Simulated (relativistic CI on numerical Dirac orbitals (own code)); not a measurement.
# Level scheme of Lr30+

Computed by Dirac-Coulomb-Breit CI, KLI orbitals optimised for each configuration, model QED (radiative potential, 1s self-energy scaled to tabulated hydrogen-like ionisation energies), unscaled Slater integrals (own radial code, finite nucleus).

CI space (outside the closed core [Kr] 4d10 4f14): 5s²5p⁶5d⁵, 5s²5p⁶5d⁴5f, 5s²5p⁵5d⁶, 5s²5p⁶5d⁴6p, 5s²5p⁶5d³5f6s, 5s²5p⁶5d³6s6p, 5s²5p⁶5d³6s², 5s²5p⁶5d²5f6s², 5s²5p⁶5d²6s²6p, 5p⁶5d⁷, 5p⁵5d⁸. Double excitations out of closed p, d and f shells are left out; levels of such configurations are missing from the list, as are those of other unlisted configurations, and high levels can miss mixing partners.

The lowest level is 5s²5p⁶5d⁵ ²D5/2, with 25 % of that term; Hund's rules for 5s²5p⁶5d⁵ give ⁶S with J = 5/2, of which the calculation keeps J, while another term leads.

| No. | Configuration | Term | J | E (eV) | % | Next component (%) | Landé g |
| --- | --- | --- | --- | --- | --- | --- | --- |
| 1 | 5s²5p⁶5d⁵ | ²D | 5/2 | 0.0000 | 25 | 25 ⁴P | 1.281 |
| 2 | 5s²5p⁶5d⁵ | ⁶S | 5/2 | 18.4741 | 35 | 22 ²F | 1.341 |
| 3 | 5s²5p⁶5d⁵ | ⁴G | 7/2 | 22.1108 | 32 | 24 ²F | 1.171 |
| 4 | 5s²5p⁶5d⁵ | ⁴D | 3/2 | 22.5138 | 39 | 28 ⁴P | 1.154 |
| 5 | 5s²5p⁶5d⁵ | ²H | 11/2 | 22.8819 | 45 | 31 ⁴G | 1.105 |
| 6 | 5s²5p⁶5d⁵ | ²G | 9/2 | 24.2595 | 33 | 26 ⁴G | 1.138 |
| 7 | 5s²5p⁶5d⁵ | ²D | 5/2 | 25.2823 | 35 | 26 ⁴D | 1.133 |
| 8 | 5s²5p⁶5d⁵ | ⁴P | 1/2 | 26.2629 | 40 | 32 ²S | 1.777 |
| 9 | 5s²5p⁶5d⁵ | ²F | 7/2 | 26.5925 | 40 | 35 ²G | 1.072 |
| 10 | 5s²5p⁶5d⁵ | ²D | 3/2 | 31.4687 | 63 | 19 ⁴F | 0.803 |
| 11 | 5s²5p⁶5d⁵ | ⁶S | 5/2 | 40.2642 | 35 | 27 ²D | 1.321 |
| 12 | 5s²5p⁶5d⁵ | ⁴D | 7/2 | 43.0013 | 52 | 42 ⁴G | 1.215 |
| 13 | 5s²5p⁶5d⁵ | ⁴G | 11/2 | 43.4660 | 50 | 49 ²I | 1.096 |
| 14 | 5s²5p⁶5d⁵ | ⁴G | 9/2 | 43.9447 | 63 | 35 ²G | 1.148 |
| 15 | 5s²5p⁶5d⁵ | ⁴D | 1/2 | 44.9335 | 78 | 17 ²S | 0.458 |
| 16 | 5s²5p⁶5d⁵ | ²I | 13/2 | 45.3248 | 100 |  | 1.074 |
| 17 | 5s²5p⁶5d⁵ | ⁴P | 3/2 | 45.4860 | 53 | 35 ⁴F | 1.171 |
| 18 | 5s²5p⁶5d⁵ | ²F | 5/2 | 45.9022 | 42 | 32 ⁴D | 1.025 |
| 19 | 5s²5p⁶5d⁵ | ²H | 9/2 | 47.6656 | 52 | 47 ⁴F | 1.108 |
| 20 | 5s²5p⁶5d⁵ | ²G | 7/2 | 48.4305 | 61 | 36 ²F | 0.991 |
| 21 | 5s²5p⁶5d⁵ | ⁴F | 5/2 | 48.6262 | 65 | 26 ²D | 1.055 |
| 22 | 5s²5p⁶5d⁵ | ²D | 3/2 | 49.0431 | 84 | 14 ⁴D | 0.863 |
| 23 | 5s²5p⁶5d⁵ | ⁴P | 1/2 | 50.6467 | 46 | 41 ²P | 1.758 |
| 24 | 5s²5p⁶5d⁵ | ²G | 7/2 | 50.8775 | 48 | 33 ²F | 1.037 |
| 25 | 5s²5p⁶5d⁵ | ²G | 9/2 | 53.4083 | 80 | 11 ²H | 1.108 |
| 26 | 5s²5p⁶5d⁵ | ²P | 3/2 | 57.5602 | 74 | 23 ²D | 1.187 |
| 27 | 5s²5p⁶5d⁵ | ²D | 5/2 | 58.7259 | 80 | 9 ²F | 1.186 |
| 28 | 5s²5p⁶5d⁵ | ⁴P | 5/2 | 65.2089 | 34 | 27 ²F | 1.243 |
| 29 | 5s²5p⁶5d⁵ | ²F | 7/2 | 68.0229 | 29 | 27 ⁴F | 1.189 |
| 30 | 5s²5p⁶5d⁵ | ⁴D | 3/2 | 68.7261 | 31 | 29 ²D | 1.002 |

Energies count from the lowest computed level.

The mean weight of the leading LS term, summed over parents, in these 30 levels is 51 %, and that of the leading jj configuration (from the same eigenvectors) 97 %, so jj coupling describes them better and the LS labels are nominal.

At this charge energies of transitions that change n are usually good to better than 1 %, and those within a shell (Δn = 0) to a few per cent. Terms inside the open d or f shell come out 10 to 20 % too wide with unscaled integrals.

LS names give the leading component of a level, which can be under half, so a name can repeat, a term be missing and a line seem to break the LS rules.

Time and hardware: the calculation behind this took 1.7 s of wall time on one thread of Intel Xeon Platinum 8375C (Ice Lake). The host was shared with other jobs, which can slow a run.
